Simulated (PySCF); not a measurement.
**Electron correlation in Pt⁻ (platinum, charge -1)**

[Xe] 4f14 5d9 6s2, 2D determinant. Computed with PySCF 2.14 in aug-cc-pwCVDZ-PP with ECP60MDF (6s6p5d3f, 70 functions), with a scalar-relativistic core potential. Frozen: 5s2 5p6; 11 electrons correlated.

| level | correlation energy (mhartree) |
| --- | --- |
| CCSD | -326.86 |
| (T) | -14.86 |
| CCSD(T) | -341.72 |

Diagnostics: T1 = 0.043, D1 = 0.1679, largest double amplitude 0.061.

Spin-orbit coupling, absent here, splits the open shell strongly. T1 exceeds 0.03, a sign that the reference determinant is poor.

Cost of the coupled-cluster step: about 14 core-seconds, for 11 correlated electrons.

Iterations:

```
CC2 = 0
CCSD nocc = (np.int64(6), np.int64(5)), nmo = (66, 66)
frozen orbitals [[0, 1, 2, 3], [0, 1, 2, 3]]
max_cycle = 100
direct = 0
conv_tol = 1e-08
conv_tol_normt = 1e-06
diis_space = 8
diis_start_cycle = 0
Init t2, MP2 energy = -0.345113301113255
Init E_corr(UCCSD) = -0.345113301117875
cycle = 1  E_corr(UCCSD) = -0.311977827442824  dE = 0.0331354737  norm(t1,t2) = 0.136581
cycle = 2  E_corr(UCCSD) = -0.324661078219251  dE = -0.0126832508  norm(t1,t2) = 0.0424963
cycle = 3  E_corr(UCCSD) = -0.324451743265746  dE = 0.000209334954  norm(t1,t2) = 0.0286572
cycle = 4  E_corr(UCCSD) = -0.326813482809328  dE = -0.00236173954  norm(t1,t2) = 0.0132191
cycle = 5  E_corr(UCCSD) = -0.326926202005353  dE = -0.000112719196  norm(t1,t2) = 0.00259741
cycle = 6  E_corr(UCCSD) = -0.326856363562753  dE = 6.98384426e-05  norm(t1,t2) = 0.00121155
cycle = 7  E_corr(UCCSD) = -0.326845615881118  dE = 1.07476816e-05  norm(t1,t2) = 0.000532285
cycle = 8  E_corr(UCCSD) = -0.326856215902881  dE = -1.06000218e-05  norm(t1,t2) = 0.000292167
cycle = 9  E_corr(UCCSD) = -0.326861361903253  dE = -5.14600037e-06  norm(t1,t2) = 0.000113981
cycle = 10  E_corr(UCCSD) = -0.326859738719976  dE = 1.62318328e-06  norm(t1,t2) = 5.29614e-05
cycle = 11  E_corr(UCCSD) = -0.32686016536204  dE = -4.26642064e-07  norm(t1,t2) = 2.95889e-05
cycle = 12  E_corr(UCCSD) = -0.326860379377384  dE = -2.14015344e-07  norm(t1,t2) = 1.20335e-05
cycle = 13  E_corr(UCCSD) = -0.326860237591034  dE = 1.4178635e-07  norm(t1,t2) = 6.00065e-06
cycle = 14  E_corr(UCCSD) = -0.32686020317  dE = 3.44210336e-08  norm(t1,t2) = 2.72538e-06
cycle = 15  E_corr(UCCSD) = -0.326860154293266  dE = 4.88767347e-08  norm(t1,t2) = 1.18232e-06
cycle = 16  E_corr(UCCSD) = -0.326860125153622  dE = 2.91396439e-08  norm(t1,t2) = 5.85717e-07
cycle = 17  E_corr(UCCSD) = -0.326860126443267  dE = -1.28964511e-09  norm(t1,t2) = 3.29616e-07
UCCSD converged
E(UCCSD) = -118.8562435724087  E_corr = -0.3268601264432667
UCCSD(T) correction = -0.01485764178009
```
